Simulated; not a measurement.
Pa III, 89 electrons, occupied as [Rn] 5f2 6d1 (the NIST ground configuration). Calculated with a radial shooting solver on a logarithmic mesh with Libxc functionals: Dirac Kohn-Sham, PBE, spin-unpolarised, spherical densities, finite nucleus; open shells fill j = l - 1/2 first; Fermi nuclear charge, rms radius 5.6995 fm.

Radial electron density D(r) = 4 pi r^2 rho(r):

| r (bohr) | D(r) (e/bohr) |
|---|---|
| 0.0019 | 48.17 |
| 0.002211 | 57.15 |
| 0.002575 | 67.16 |
| 0.003021 | 78.68 |
| 0.003517 | 90.25 |
| 0.004128 | 102.7 |
| 0.004805 | 114.0 |
| 0.005594 | 124.3 |
| 0.006564 | 132.9 |
| 0.007642 | 138.3 |
| 0.008897 | 140.3 |
| 0.01044 | 138.8 |
| 0.01215 | 134.5 |
| 0.01415 | 128.9 |
| 0.0166 | 124.2 |
| 0.01933 | 123.4 |
| 0.0225 | 128.4 |
| 0.02641 | 140.1 |
| 0.03074 | 155.0 |
| 0.03579 | 168.7 |
| 0.042 | 175.6 |
| 0.04889 | 171.6 |
| 0.05692 | 159.2 |
| 0.0668 | 145.6 |
| 0.07776 | 141.7 |
| 0.09126 | 151.1 |
| 0.1062 | 165.2 |
| 0.1237 | 169.5 |
| 0.1451 | 153.5 |
| 0.169 | 126.2 |
| 0.1967 | 106.2 |
| 0.2308 | 106.3 |
| 0.2687 | 118.1 |
| 0.3128 | 120.5 |
| 0.3671 | 102.0 |
| 0.4274 | 73.66 |
| 0.4975 | 51.25 |
| 0.5839 | 40.81 |
| 0.6797 | 37.35 |
| 0.7913 | 32.59 |
| 0.9286 | 24.71 |
| 1.081 | 17.61 |
| 1.258 | 12.96 |
| 1.477 | 10.15 |
| 1.719 | 7.986 |
| 2.018 | 5.587 |
| 2.349 | 3.450 |
| 2.734 | 1.848 |
| 3.209 | 0.8395 |
| 3.736 | 0.3605 |
| 4.349 | 0.1427 |
| 5.103 | 0.04772 |
| 5.941 | 0.01403 |
| 6.917 | 0.003200 |
| 8.117 | 0.0004768 |

D(r) has 4 maxima, at r = 0.00904, 0.0427, 0.119, 0.296 bohr, and minima at 0.0184, 0.0753, 0.211 bohr, inside which lie 2.08, 10.89, 30.06 electrons.

Run time: the calculation behind this took 0.19 s of wall time on one thread (processor not recorded).
